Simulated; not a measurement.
Consider the formal exchange of groups at a B–N bond: `BNC(C)F` + `CSBO` → `BCSBO` + `CC(N)F`.

Computed with an electronic-structure code on PBE0-D4/def2-TZVP structures; ΔE is electronic, products minus reactants. CCSD(T)/CBS adds triple-zeta CCSD(T) − MP2 to the extrapolated MP2 energy (def2 sets, frozen cores). Each species was taken in one conformer, which may not be the lowest. Close contacts that the SMILES don't draw, and that count in the energies: S···B 2.14 Å in `BCSBO`.

```
  species  CCSD(T)/def2-TZVPP energy (Eh)
`BNC(C)F`                      -259.51028
   `CSBO`                      -538.76533
  `BCSBO`                      -564.13743
 `CC(N)F`                      -234.09632
```

Problem. Work out ΔE.

Solution. ΔE = (-564.13743) + (-234.09632) − (-259.51028) − (-538.76533) = 0.04186 Eh = +109.9 kJ/mol. CCSD(T)/CBS gives +108.1 kJ/mol.

Largest T1 diagnostic among the species: 0.014.

The D4 term adds −5.8 kJ/mol with B3LYP and −2.8 kJ/mol with PBE0; it sums over pairs of atoms, weighted by their polarisabilities, and B3LYP, whose exchange is more repulsive, gets the larger term. In def2-TZVPP, CCSD(T) changes the Hartree–Fock value by −33.7 kJ/mol (the triples alone add −6.1 kJ/mol) and MP2 changes it by −38.9 kJ/mol. From PBE to PBE0 (25 % exact exchange), in def2-TZVPP and without D4, ΔE moves by +4.2 kJ/mol.

B3LYP here is the variant with VWN-RPA as its local correlation; programs differ in this.

Wall-clock times of runs on species here (9 to 12 atoms): PBE0-D4/def2-TZVPP single point (4 runs), 2.1 to 3.8 s each; PBE0-D4/def2-TZVP relaxation (4 runs), 20 to 72 s each; CCSD(T)/def2-TZVPP single point (4 runs), 57 s to 3.3 min each; PBE0-D4/def2-TZVP vibrational analysis (3 runs), 1.7 to 2.6 min each. They ran on 2 to 4 threads of Arm Neoverse V1 or Arm Neoverse V2. The hosts were shared with other jobs. The program was a development build.
